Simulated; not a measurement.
Consider the ligand exchange at a Ga–C bond: `B[CH]([GaH2])CO` + `BN` → `B[NH][GaH2]` + `BCCO`.

Computed with an electronic-structure code on PBE0-D4/def2-TZVP structures; ΔE is electronic, products minus reactants. CBS: MP2 limit from def2 TZ/QZ plus the TZ coupled-cluster correction, frozen cores. This one scheme is used for every species. Functionals use def2-TZVPP. For Ga outer-core shells are correlated without core-valence functions, which leaves a few kJ/mol of doubt a bond. Scalar relativity is left out up to krypton. One conformer a species, not always the lowest. Close contacts that the SMILES don't draw, and that count in the energies: O···Ga 2.13 Å in `B[CH]([GaH2])CO`.

| level | ΔE (kcal/mol) | difference from CCSD(T)/CBS |
| --- | --- | --- |
| PBE-D4 | 9.8 | 1.8 |
| r2SCAN-D4 | 9.2 | 1.2 |
| PBE0-D4 | 8.9 | 0.9 |
| ωB97X-V | 6.5 | -1.5 |
| B2PLYP | 6.1 | -1.9 |
| r2SCAN | 8.9 | 0.9 |
| PBE0 | 7.7 | -0.3 |
| MP2/def2-TZVPP | 9.2 | 1.2 |
| HF/def2-QZVPP | -1.9 | -9.9 |
| MP2/def2-QZVPP | 8.8 | 0.8 |
| CCSD(T)/CBS | 8.0 | 0 |

Largest T1 diagnostic among the species: 0.013.

From PBE to PBE0 (25 % exact exchange), in def2-TZVPP and without D4, ΔE moves by −0.8 kcal/mol. The D4 term adds +2.1 kcal/mol with B3LYP and +1.1 kcal/mol with PBE0; it sums over pairs of atoms, weighted by their polarisabilities, and B3LYP, whose exchange is more repulsive, gets the larger term. In def2-TZVPP, CCSD(T) changes the Hartree–Fock value by +9.8 kcal/mol (the triples alone add +1.6 kcal/mol) and MP2 changes it by +10.5 kcal/mol.

B3LYP here is the variant with VWN-RPA as its local correlation; programs differ in this.

CCSD(T)/CBS has its own doubt, a few kJ/mol and more with outer-core shells, so smaller differences from it don't rank the levels.

Wall-clock times of runs on species here (6 to 13 atoms): PBE-D4/def2-TZVPP single point (4 runs), 0.7 to 4 s each on 2 threads, plus one NVIDIA H100 GPU for one of the runs; wB97X-V/def2-TZVPP single point (4 runs), 1.8 to 8 s each on 2 threads, plus one NVIDIA H100 GPU for one of the runs; CCSD(T)/def2-QZVPP single point, 18 s on 2 threads; PBE0-D4/def2-TZVP vibrational analysis (3 runs), 9 to 84 s each on 2 threads. They ran on various AMD EPYC, Arm Neoverse and Intel Xeon processors (where recorded). Some hosts and some GPUs were shared, and the program was a development build.
